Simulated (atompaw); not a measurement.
**PBEsol PAW (atompaw) dataset for samarium, scalar-relativistic all-electron reference.**

Input for atompaw 4.2.0.5:

```
Sm 62
GGA-PBESOL scalarrelativistic loggrid 2001 logderivrange -5 5 251
6 6 5 4 0 0
6 1 0
5 2 0.5
4 3 5.5
0 0 0
c
c
c
c
v
v
c
c
c
v
v
c
c
v
v
3
3.00 2.20 2.15 1.90
n
n
y
0.5
n
y
-0.05
n
custom rrkj vanderbiltortho sinc
4 0.5 ultrasoft
1.75
2.40
1.95
3.00
3.00
3.00
1.20
1.20
PWSCFOUT
UPFDX 0.0125d0 UPFXMIN -7.d0 UPFZMESH 62.d0
END
```

Command:

```bash
atompaw < Sm.input > Sm.log
```

Resulting log (summary file):

```
[... start of the log left out ...]
         rc =    3.0036347465589861
        irc =         1515
   rc_shape =    2.2015287215344426
    rc_vloc =    2.1573717099735883
    rc_core =    1.9104185490890171
   Vloc: Non norm-conserving form with l= 4;e=   5.0000E-01
   Projector type: RRKJ pseudization + Vanderbilt ortho.
   Sinc^2 compensation charge shape zeroed at   2.2015E+00

 Number of basis functions     8
 No.   n  nodes  l      Energy         Cp coeff         Occ
  1    5    4    0   -0.3308105E+01 -0.7192115E+01  0.2000000E+01
  2    6    5    0   -0.2817393E+00 -0.1885157E+02  0.2000000E+01
  3    5    3    1   -0.1810195E+01 -0.3608694E+01  0.6000000E+01
  4    6    4    1   -0.9346508E-01 -0.6018762E+01  0.0000000E+00
  5    5    2    2   -0.1642006E+00  0.3237504E+03  0.5000000E+00
  6  999    3    2    0.5000000E+00  0.4899809E+00  0.0000000E+00
  7    4    0    3   -0.3762712E+00 -0.9892434E+04  0.5500000E+01
  8  999    1    3   -0.5000000E-01 -0.1072498E+05  0.0000000E+00

 Eigenvalues of overlap operator (in the basis of projectors):
    1       -5.80028411E-02
    2        4.10692683E-02
    3        9.08589827E-02
    4        1.32042766E+00
    5        2.07010909E+01
    6        3.40569233E+01
    7        2.13187855E+04
    8        8.26527831E+09

The overlap operator has at least one negative eigenvalue!
It might be not positive definite...
Program is stopping.
This probably means that your projectors are too similar
or that your PAW basis is incomplete.
Advice: try to change your input parameters (f.i. : reference energies).
```

The run stopped because the overlap operator built from these waves and projectors is not positive definite.

The run took about 33 s on one core of a shared server CPU.
